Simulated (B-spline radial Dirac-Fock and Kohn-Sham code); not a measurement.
Z = 106 (seaborgium), transition energy 200 keV. These are calculated numbers from a radial atomic solver; the model is a Dirac-Hartree-Slater potential of the neutral atom with a Latter tail (no hole, which puts coefficients of high multipoles low close above an edge), finite nucleus with surface currents. Subshells that would emit electrons below 1 keV are left out.

Task: A pure transition shows α(K) = 17.0, L1/L2 = 4.08 and L1/L3 = 0.475. What is its multipolarity?
A. E4
B. E2
C. E3
D. M3
E. E1
F. M1
G. M2
H. M4

Result: H. For comparison, α(K), L1/L2, L1/L3 are E1 0.0916, 1.63, 3.05; E2 0.112, 0.136, 0.387; E3 0.125, 0.104, 0.405; E4 0.117, 0.0904, 0.392; M1 8.64, 5.76, 378; M2 20.4, 6.25, 7.01; M3 21.4, 4.98, 1.20.
